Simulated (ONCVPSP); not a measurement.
# Configuration tests for U (Z = 92) (ONCV)

| Property | Result |
| --- | --- |
| Element | U |
| Generator | ONCVPSP 4.0.1 |
| Type | optimised norm-conserving Vanderbilt (ONCV) |
| Functional | Wu-Cohen |
| Relativity | scalar-relativistic |
| Frozen core | [Xe] 4f14 5d10 |
| Valence charge | 14 |
| Reference configuration | 5f3 6s2 6p6 6d1 7s1.75 (charge +0.25) |
| Partial waves | 6s+7s: rc 2.15 bohr, ncon 4, nbas 8, qcut 5 1/bohr, 2 projectors; 6p: rc 2.55 bohr, ncon 4, nbas 9, qcut 4.2 1/bohr, 1 projector; 6d: rc 4.00 bohr, ncon 3, nbas 8, qcut 4.5 1/bohr, 2 projectors, debl 3.9 Ha; 5f: rc 1.85 bohr, ncon 5, nbas 10, qcut 7.6 1/bohr, 3 projectors, debl 2.6 Ha |
| Local potential | polynomial inside 1.30 bohr (lpopt 5, dvloc0 6 Ha) |
| Core correction | none |

Energies are relative to the spin-unpolarised reference configuration 5f3 6s2 6p6 6d1 7s1.75; without spin polarisation the order of configurations can differ from experiment. Not all tests gave a result: 1 of 4 tests not solved or not reliable.

```json
{"valence configuration": "5f3 6s2 6p6 6d1 7s2", "charge": "0", "ΔE all-electron (eV)": "-1.217", "error AE − PS (meV)": "+0.4"}
{"valence configuration": "5f3 6s2 6p6 6d1 7s1", "charge": "+1", "ΔE all-electron (eV)": "5.526", "error AE − PS (meV)": "-9.3"}
{"valence configuration": "5f3 6s2 6p6 6d1 7s0", "charge": "+2", "ΔE all-electron (eV)": "17.512", "error AE − PS (meV)": "-61"}
```

Note: ghosts flagged at negative energy: s at -1.26 eV; GHOST(+) flagged for d at 68.6 eV, d at 116.9 eV. A true bound ghost makes a file unfit for plane-wave use.

Timing: the ONCVPSP run behind this took 8.3 s on one thread (processor not recorded).
